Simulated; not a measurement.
Er2+, 66 electrons, occupied as [Xe] 4f12.

Method: scalar-relativistic Kohn-Sham, PBEsol, spin-polarised, spherical densities, point nucleus; open shells are filled with parallel spins first (spin-orbit coupling, left out, can overturn this in heavy ions); computed with a radial shooting solver on a logarithmic mesh with Libxc functionals.

Energy parts (hartree):
| part | energy |
|---|---|
| total | -13081.5376 |
| kinetic | 14183.4468 |
| electron-nucleus | -32076.7909 |
| Hartree | 5084.9788 |
| exchange-correlation | -273.1723 |

Orbitals (lengths in bohr, moments of r in powers of bohr; r(max) is where P^2 peaks; r(90%) holds 90 % of the orbital's charge):
| orbital | occ. | eigenvalue (hartree) | r(max) | <1/r> | r(90%) | <r^4> |
|---|---|---|---|---|---|---|
| 1s up | 1 | -2108.259 | 0.01286 | 77.56 | 0.0369 | 8.646e-07 |
| 1s down | 1 | -2108.259 | 0.01286 | 77.56 | 0.0369 | 8.646e-07 |
| 2s up | 1 | -354.6236 | 0.07325 | 18.05 | 0.134 | 0.0001344 |
| 2s down | 1 | -354.6226 | 0.07325 | 18.05 | 0.134 | 0.0001344 |
| 2p up | 3 | -313.7296 | 0.05957 | 16.67 | 0.125 | 0.0001022 |
| 2p down | 3 | -313.7289 | 0.05957 | 16.67 | 0.125 | 0.0001022 |
| 3s up | 1 | -79.86595 | 0.2073 | 6.655 | 0.330 | 0.005084 |
| 3s down | 1 | -79.83436 | 0.2072 | 6.657 | 0.330 | 0.005079 |
| 3p up | 3 | -67.42897 | 0.2039 | 6.217 | 0.336 | 0.005371 |
| 3p down | 3 | -67.39744 | 0.2039 | 6.219 | 0.336 | 0.005364 |
| 3d up | 5 | -51.85815 | 0.1664 | 5.894 | 0.317 | 0.004214 |
| 3d down | 5 | -51.83394 | 0.1663 | 5.896 | 0.317 | 0.004207 |
| 4s up | 1 | -16.19066 | 0.4739 | 2.812 | 0.730 | 0.1239 |
| 4s down | 1 | -16.12529 | 0.4739 | 2.811 | 0.730 | 0.1239 |
| 4p up | 3 | -12.10055 | 0.4955 | 2.572 | 0.785 | 0.1642 |
| 4p down | 3 | -12.03619 | 0.4954 | 2.571 | 0.785 | 0.1643 |
| 4d up | 5 | -6.62493 | 0.5118 | 2.270 | 0.878 | 0.2568 |
| 4d down | 5 | -6.56175 | 0.5118 | 2.269 | 0.879 | 0.2578 |
| 5s up | 1 | -2.45359 | 1.111 | 1.061 | 1.81 | 4.623 |
| 5s down | 1 | -2.42269 | 1.115 | 1.055 | 1.82 | 4.713 |
| 5p up | 3 | -1.51010 | 1.273 | 0.8803 | 2.18 | 9.747 |
| 5p down | 3 | -1.48804 | 1.279 | 0.8740 | 2.19 | 10.01 |
| 4f up | 7 | -0.66749 | 0.5089 | 1.656 | 1.42 | 2.592 |
| 4f down | 5 | -0.61248 | 0.5099 | 1.638 | 1.46 | 3.034 |
| 6s up | 0 | -0.54156 | 2.951 | 0.3831 | 4.74 | 217.1 |
| 6s down | 0 | -0.53818 | 2.968 | 0.3811 | 4.77 | 222.0 |
| 5d up | 0 | -0.49628 | 1.871 | 0.5320 | 3.77 | 84.97 |
| 5d down | 0 | -0.48888 | 1.893 | 0.5247 | 3.82 | 89.42 |
| 6p up | 0 | -0.37320 | 3.689 | 0.3061 | 5.94 | 531.3 |
| 6p down | 0 | -0.37137 | 3.713 | 0.3044 | 5.97 | 544.0 |

The highest occupied level is 4f down at -16.666 eV. The density falls to 0.001 e/bohr^3 at r = 3.34 bohr. Spin moment in Bohr magnetons: 2.

The calculation behind this took 0.43 s of wall time on one thread (processor not recorded).
